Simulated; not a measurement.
Reactions of AlClH4OSSi (`[SiH3][O][Al]([SH])[Cl]`).

Program: an electronic-structure code. Geometries: PBE0-D4/def2-TZVP. ΔE: electronic, gas phase. CCSD(T)/CBS adds triple-zeta CCSD(T) − MP2 to the extrapolated MP2 energy (def2 sets, frozen cores). This one scheme is used for every species. Functionals use def2-TZVPP. For Br, Ge outer-core shells are correlated without core-valence functions, which leaves a few kJ/mol of doubt a bond. Scalar relativity is left out up to krypton. Each species was taken in one conformer, which may not be the lowest.

```
                                                                                                  reaction  CCSD/CBS(def2) (kJ/mol)  ωB97M-V (kJ/mol)  PBE0-D4 (kJ/mol)  CCSD(T)/CBS(def2) (kJ/mol)
                                  `[SiH3][O][Al]([SH])[Cl]` + `C#CS` → `C#CS[SiH3]` + `[OH][Al]([SH])[Cl]`                       52                47                37                          48
                    `[SiH3][O][Al]([SH])[Cl]` + `O[SiH](O)Br` → `[OH][Al]([SH])[Cl]` + `O[SiH](Br)O[SiH3]`                        3                 3                 4                           2
                   `[SiH3][O][Al]([SH])[Cl]` + `[OH][Ge][SH]` → `[SH][Al]([SH])[Cl]` + `[OH][Ge][O][SiH3]`                       37                33                36                          35
                              `[SiH3][O][Al]([SH])[Cl]` + `CC(C)Br` → `[SiH3][O][Al]([Cl])[Br]` + `CC(C)S`                      -41               -40               -38                         -39
                `[SiH3][O][Al]([SH])[Cl]` + `[SiH3][SiH2]Cl` → `[SiH3][O][Al]([Cl])[Cl]` + `[SiH3][SiH2]S`                       -9                -7                -8                          -8
                   `[SiH3][O][Al]([SH])[Cl]` + `[CH3][Ge][F]` → `[CH3][Al]([SH])[Cl]` + `[F][Ge][O][SiH3]`                       22                11                12                          18
                                    `[SiH3][O][Al]([SH])[Cl]` + `CCN` → `CCN[SiH3]` + `[OH][Al]([SH])[Cl]`                       64                60                57                          62
`[SiH3][O][Al]([SH])[Cl]` + `O[SiH](F)[SiH2][SiH3]` → `[OH][Al]([SH])[O][SiH3]` + `F[SiH](Cl)[SiH2][SiH3]`                       31                30                29                          30
                       `[SiH3][O][Al]([SH])[Cl]` + `F[SiH2]Cl` → `F[SiH]([SiH3])Cl` + `[OH][Al]([SH])[Cl]`                      117               114                94                         113
                             `[SiH3][O][Al]([SH])[Cl]` + `N=C(F)F` → `[F][Al]([SH])[Cl]` + `N=C(F)O[SiH3]`                      -36               -33               -34                         -38
```

Largest T1 diagnostic: 0.015, for `[OH][Ge][SH]`.

Wall times of runs on species here (5 to 13 atoms): PBE0-D4/def2-TZVPP single point (28 runs), 1.2 to 10 s each on 2 to 4 threads; B97M-V/def2-TZVPP single point (27 runs), 2.9 to 21 s each on 2 to 4 threads; wB97M-V/def2-TZVPP single point (28 runs), 4.1 to 26 s each on 2 to 4 threads; PBE0-D4/def2-TZVP relaxation (28 runs), 7.5 s to 4.5 min each on 2 to 4 threads, plus one NVIDIA H100 GPU for one of the runs; CCSD(T)/def2-TZVPP single point (28 runs), 2.5 s to 4.1 min each on 2 to 4 threads, plus one NVIDIA H100 GPU for one of the runs; PBE0-D4/def2-TZVP vibrational analysis (27 runs), 21 s to 5 min each on 2 to 4 threads, plus one NVIDIA H100 GPU for one of the runs. They ran on various AMD EPYC, Arm Neoverse and Intel Xeon processors (where recorded). Some hosts and some GPUs were shared, and the program was a development build.
